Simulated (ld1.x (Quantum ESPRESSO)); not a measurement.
palladium ultrasoft: all-electron and pseudo phase curves

```json
{
 "Element": "Pd (Z = 46)",
 "Generator": "ld1.x (Quantum ESPRESSO) 7.5",
 "Type": "ultrasoft",
 "Functional": "BP86",
 "Relativity": "scalar-relativistic",
 "Frozen core": "[Ar] 3d10",
 "Valence charge": "18",
 "Reference configuration": "4s2 4p6 4d9.75 5s0 5p0 (charge +0.25)",
 "Partial waves": "4s (bound): rcut 1.30, rcutus 1.50 bohr; 5s (bound, empty): rcut 1.30, rcutus 1.50 bohr; 4p (bound): rcut 1.40, rcutus 1.50 bohr; 5p (bound, empty): rcut 1.40, rcutus 1.50 bohr; 4d (bound): rcut 1.60, rcutus 2.00 bohr; 4d channel at -0.05 Ry: rcut 1.60, rcutus 2.00 bohr",
 "Local potential": "all-electron potential smoothed inside 1.30 bohr (lloc = -2)",
 "Core correction": "a·sin(br)/r model core, default radius (core density twice the valence density)",
 "Augmentation charge": "PSQ, inside the norm-conserving radii"
}
```

The phase is arctan(r·u′/u) with u = r·R(r), unwrapped; energies in Ry, scanned from -8 to 5 Ry. A pole is an energy at which the radial function vanishes at the test radius. The pseudo phase is shifted by a multiple of π to meet the all-electron one at the reference energy, and phase errors are pseudo minus all-electron; the curves can meet again beyond the range given. Levels narrower than the energy grid can be missing from the lists of poles.

Question: For each channel, where are the poles, and over which energies does the pseudopotential scatter like the atom?

Answer:

```tsv
channel	radius (bohr)	reference energy (Ry)	poles, all-electron	poles, pseudo	unbroken range about the reference energy with phases within 0.05 rad	phase error 1 Ry above the reference energy (rad)
s	2.20	-0.38	-6.41, 4.18	-6.41	below 4.3	+0.005
p	2.20	-0.11	-3.82	-3.82	the whole range	-0.001
d	2.20	-0.48	0.15	0.15	the whole range	-0.000
```

The ghost test of this file was not conclusive. Its overlap operator is not positive definite in a basis up to 400 Ry (lowest eigenvalue s -1.11), so the file is unfit for use: the generalised eigenproblem breaks down once the basis is large enough, and its test numbers describe a broken file.

Phases in the d channel:

| E (Ry) | all-electron | pseudo |
| --- | --- | --- |
| -8.00 | 1.410 | 1.410 |
| -7.52 | 1.405 | 1.405 |
| -7.04 | 1.399 | 1.399 |
| -6.56 | 1.392 | 1.392 |
| -6.08 | 1.385 | 1.385 |
| -5.60 | 1.377 | 1.377 |
| -5.12 | 1.367 | 1.367 |
| -4.64 | 1.356 | 1.356 |
| -4.16 | 1.343 | 1.343 |
| -3.68 | 1.326 | 1.326 |
| -3.20 | 1.305 | 1.305 |
| -2.72 | 1.276 | 1.276 |
| -2.24 | 1.233 | 1.233 |
| -1.76 | 1.159 | 1.159 |
| -1.28 | 0.988 | 0.988 |
| -0.80 | 0.214 | 0.214 |
| -0.32 | -1.266 | -1.266 |
| 0.16 | -1.574 | -1.575 |
| 0.64 | -1.693 | -1.693 |
| 1.12 | -1.772 | -1.773 |
| 1.60 | -1.848 | -1.848 |
| 2.08 | -1.938 | -1.938 |
| 2.56 | -2.069 | -2.069 |
| 3.04 | -2.299 | -2.298 |
| 3.52 | -2.766 | -2.760 |
| 4.00 | -3.506 | -3.493 |
| 4.48 | -4.037 | -4.025 |
| 4.96 | -4.294 | -4.285 |

The run behind this took 1.5 s of wall time on one thread (processor not recorded).
